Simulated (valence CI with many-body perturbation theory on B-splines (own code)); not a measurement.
## Forbidden lines of Rn15+

Level of theory: valence CI with perturbative core correlation (CI+MBPT): three valence electrons over a frozen Dirac-Fock core [Xe] 4f14, radial functions for each j: 9 s, 9 p, 10 d, 8 f, 5 g, 3 h, 1 i, with the one-electron correlation potential Σ1 (screened to all orders), the two-electron term Σ2, the three-electron term Σ3, Breit, model QED; selected single and double excitations, second order for the rest (own B-spline code, finite nucleus).

No measured spectrum was set against this ion. As an estimate, terms of the open shell hold to 2 to 4 % of their energy, and close levels can change places. The list stops below the first excitations out of the core. Only levels of the ground parity were solved; by the run's estimate the other parity begins above the list, which can be wrong where configurations are misplaced.

Lines 51 to 67 of 67 in falling wavelength, among levels below 497030 cm⁻¹, chosen from the decays that carry over 1 % of a level's rate. Wavelengths and rates use the calculated energies, so an error of 2000 cm⁻¹ moves a line at 1262 Å by 2.5 % and its rate by three times that or more. Electric multipoles are in the length gauge, E1 and E2 with the static RPA response of the core. Weak lines are less certain than strong ones. Lines between different terms over intervals too small for the method are left out, as are lines whose strength nearly cancels. The highest levels of a list are the least certain.

Levels are named by their leading jj configuration (3d3/2^4 stands for four electrons in 3d with j = 3/2), which in mixed levels can hold well under half, so a name can repeat and another be missing. Letters in brackets count levels of one name in rising energy.

| λ vac (Å) | Upper | Lower | Type | A (s⁻¹) | Branch % |
| --- | --- | --- | --- | --- | --- |
| 1262 | (5d3/2^2 5d5/2) J=5/2 [b] | (5d3/2^3) J=3/2 | M1 | 1.62e+02 | 35.8 |
| 1260 | (5d3/2 5d5/2^2) J=5/2 [b] | (5d3/2^2 5d5/2) J=5/2 [a] | M1 | 9.50e+01 | 7.0 |
| 1205 | (5d3/2 5d5/2^2) J=7/2 [b] | (5d3/2^2 5d5/2) J=5/2 [a] | M1 | 1.03e+02 | 9.5 |
| 1105 | (5d5/2^3) J=5/2 | (5d3/2 5d5/2^2) J=7/2 [a] | M1 | 9.56e+02 | 14.6 |
| 1104 | (5d3/2 5d5/2^2) J=3/2 [b] | (5d3/2^2 5d5/2) J=7/2 | E2 | 3.48e+01 | 1.1 |
| 1090 | (5d5/2^3) J=9/2 | (5d3/2^2 5d5/2) J=7/2 | M1 | 5.39e+01 | 1.4 |
| 1064 | (5d3/2 5d5/2^2) J=3/2 [b] | (5d3/2^2 5d5/2) J=3/2 | M1 | 3.57e+02 | 10.9 |
| 1019 | (5d5/2^3) J=5/2 | (5d3/2^2 5d5/2) J=5/2 [b] | M1 | 3.42e+02 | 5.2 |
| 1011 | (5d3/2 5d5/2^2) J=3/2 [a] | (5d3/2^3) J=3/2 | M1 | 1.04e+02 | 2.5 |
| 975.3 | (5d3/2 5d5/2^2) J=1/2 | (5d3/2^3) J=3/2 | M1 | 3.03e+01 | 1.2 |
| 961.8 | (5d3/2 5d5/2^2) J=3/2 [b] | (5d3/2^2 5d5/2) J=5/2 [a] | M1 | 7.02e+02 | 21.3 |
| 921.8 | (5d3/2 5d5/2^2) J=5/2 [a] | (5d3/2^3) J=3/2 | M1 | 7.54e+01 | 4.3 |
| 895.7 | (5d5/2^3) J=3/2 | (5d3/2^2 5d5/2) J=1/2 | M1 | 6.81e+01 | 1.6 |
| 866.3 | (5d3/2 5d5/2^2) J=5/2 [b] | (5d3/2^3) J=3/2 | M1 | 2.11e+01 | 1.6 |
| 844.7 | (5d5/2^3) J=3/2 | (5d3/2^2 5d5/2) J=3/2 | M1 | 9.58e+01 | 2.3 |
| 782.3 | (5d5/2^3) J=5/2 | (5d3/2^2 5d5/2) J=7/2 | M1 | 7.23e+01 | 1.1 |
| 778.8 | (5d5/2^3) J=3/2 | (5d3/2^2 5d5/2) J=5/2 [a] | M1 | 6.52e+01 | 1.6 |

Time and hardware: the run behind this took 1.7 min of wall time on one thread of Arm Neoverse V1. The host was shared, so the time is rough.
